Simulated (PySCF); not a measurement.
Here is a job for PySCF.
```python
from pyscf import gto, scf, dft

mol = gto.Mole()
mol.atom = '''
    I     2.25206705   -0.94421030   -0.11161709
    Ge   -0.01119006    0.00978107    0.77507200
    I    -1.93899559   -1.47944112   -0.16537093
    I    -0.30631520    2.41774587   -0.19097999
'''
mol.basis = 'sto-3g'
mol.spin = 1
mol.verbose = 4
mol.build()

mf = dft.UKS(mol)
mf.xc = 'wb97x'
mf.kernel()
```

**Question.** Predict the nuclear repulsion energy from WB97X/STO-3G (PySCF).

**Answer.** 2086.4589 Eh

**Question.** What Mulliken (on the basis functions themselves) charges in atom order does WB97X/STO-3G give?

**Answer.** I1 -0.11, Ge2 0.33, I3 -0.11, I4 -0.11

**Question.** Predict the <S^2> from WB97X/STO-3G.

**Answer.** 0.756

**Question.** Give the dipole moment at the level WB97X/STO-3G.

**Answer.** 1.74 D

These values belong to the state on which the SCF converged, which isn't shown to be the lowest.
